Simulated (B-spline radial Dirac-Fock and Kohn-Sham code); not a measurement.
Auger decay of the K hole in Rf³⁺

System: the Rf³⁺ ion, configuration [Rn] 5f14 7s1 (predicted ground configuration).

Level of theory: independent-particle radiative and Coulomb Auger rates from relativistic LDA hole-state orbitals, with Dirac-Fock energies; a radial finite-basis atomic code. Kinetic energies are configuration averages from the vacuum level; the two-hole energies are estimated from single-hole states. The rates lack the Breit term, which in heavy atoms raises K-L1L1 and K-L1L2.

| transition | kinetic energy (eV) | width (meV) | share (%) |
| --- | --- | --- | --- |
| K-L1L1 | 94415.5 | 313 | 11.7 |
| K-L1L2 | 95416.3 | 555 | 20.8 |
| K-L2L2 | 96288.0 | 24.3 | 0.9 |
| K-L1L3 | 102586.4 | 194 | 7.3 |
| K-L2L3 | 103512.2 | 398 | 14.9 |
| K-L3L3 | 110665.6 | 103 | 3.9 |
| K-L1M1 | 117445.1 | 131 | 4.9 |
| K-L1M2 | 117880.3 | 133 | 5.0 |
| K-L2M1 | 118431.8 | 92.9 | 3.5 |
| K-L1M3 | 119612.2 | 50.7 | 1.9 |
| K-L2M3 | 120606.4 | 88.9 | 3.3 |
| K-L1N1 | 123451.5 | 36.3 | 1.4 |
| K-L1N2 | 123662.9 | 37.0 | 1.4 |
| K-L1N3 | 124147.6 | 14.3 | 0.5 |
| K-L2N1 | 124451.4 | 24.3 | 0.9 |
| K-L2N3 | 125149.3 | 24.1 | 0.9 |
| K-L3M1 | 125544.6 | 30.5 | 1.1 |
| K-L3M2 | 125987.9 | 71.3 | 2.7 |
| K-L3M3 | 127722.6 | 45.8 | 1.7 |
| K-L3N2 | 131768.8 | 18.6 | 0.7 |
| K-L3N3 | 132254.2 | 12.5 | 0.5 |
| K-M1M1 | 140262.7 | 13.3 | 0.5 |
| K-M1M2 | 140738.5 | 22.6 | 0.8 |
| K-M2M3 | 142895.6 | 16.3 | 0.6 |

The listed channels hold 92 % of the non-radiative rate. Summed by principal shells, of 2.67 eV in all: KLL 59.5 %, KLM 26.0 %, KLN 7.1 %, KMM 2.7 %, KLO 1.9 %, KMN 1.5 %.

Values without a named source are computed, but for edge energies of neutral atoms, which are taken from tables.
